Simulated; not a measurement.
Consider the substitution at a C–C bond: `CCC[SiH2]S` + `[OH][Ge][Cl]` → `C[O][Ge][Cl]` + `CC[SiH2]S`.

Isolated molecules relaxed with PBE0-D4/def2-TZVP; ΔE leaves out vibrations. CCSD(T)/CBS adds triple-zeta CCSD(T) − MP2 to the extrapolated MP2 energy (def2 sets, frozen cores). DFT in def2-TZVPP. B3LYP here is the variant with VWN-RPA as its local correlation; programs differ in this. For Ge outer-core shells are correlated without core-valence functions, which leaves a few kJ/mol of doubt a bond. Scalar relativity is left out up to krypton. One conformer a species, not always the lowest.

```json
{"level": "PBE-D4", "ΔE (kcal/mol)": "12.2", "difference from CCSD(T)/CBS": "-1.4"}
{"level": "ωB97M-V", "ΔE (kcal/mol)": "13.3", "difference from CCSD(T)/CBS": "-0.3"}
{"level": "B2PLYP", "ΔE (kcal/mol)": "12.0", "difference from CCSD(T)/CBS": "-1.6"}
{"level": "r2SCAN", "ΔE (kcal/mol)": "12.4", "difference from CCSD(T)/CBS": "-1.2"}
{"level": "PBE0", "ΔE (kcal/mol)": "12.9", "difference from CCSD(T)/CBS": "-0.7"}
{"level": "B3LYP", "ΔE (kcal/mol)": "11.0", "difference from CCSD(T)/CBS": "-2.6"}
{"level": "HF/def2-TZVPP", "ΔE (kcal/mol)": "11.4", "difference from CCSD(T)/CBS": "-2.2"}
{"level": "MP2/def2-TZVPP", "ΔE (kcal/mol)": "14.3", "difference from CCSD(T)/CBS": "0.7"}
{"level": "SCS-MP2/def2-TZVPP", "ΔE (kcal/mol)": "13.2", "difference from CCSD(T)/CBS": "-0.4"}
{"level": "MP2/CBS(def2)", "ΔE (kcal/mol)": "14.7", "difference from CCSD(T)/CBS": "1.1"}
{"level": "CCSD(T)/CBS", "ΔE (kcal/mol)": "13.6", "difference from CCSD(T)/CBS": "0"}
```

Largest T1 diagnostic among the species: 0.015.

In def2-TZVPP, CCSD(T) changes the Hartree–Fock value by +1.8 kcal/mol (the triples alone add −0.1 kcal/mol) and MP2 changes it by +2.9 kcal/mol. From PBE to PBE0 (25 % exact exchange), in def2-TZVPP and without D4, ΔE moves by +0.9 kcal/mol.

CCSD(T)/CBS has its own doubt, a few kJ/mol and more with outer-core shells, so smaller differences from it don't rank the levels.

Wall times of runs on species here (4 to 15 atoms): PBE-D4/def2-TZVPP single point (4 runs), 2.2 to 3 s each on 2 to 4 threads, plus one NVIDIA H100 GPU for one of the runs; B97M-V/def2-TZVPP single point (3 runs), 7.5 s each on 2 to 4 threads; PBE0-D4/def2-TZVP relaxation (4 runs), 12 to 35 s each on 2 to 4 threads, plus one NVIDIA H100 GPU for one of the runs; PBE0-D4/def2-TZVP vibrational analysis (3 runs), 82 s to 2.6 min each on 2 to 4 threads. They ran on AMD EPYC 7R13 or Intel Xeon Platinum 8259CL (where recorded). Some hosts and some GPUs were shared with other jobs. The program was a development build.
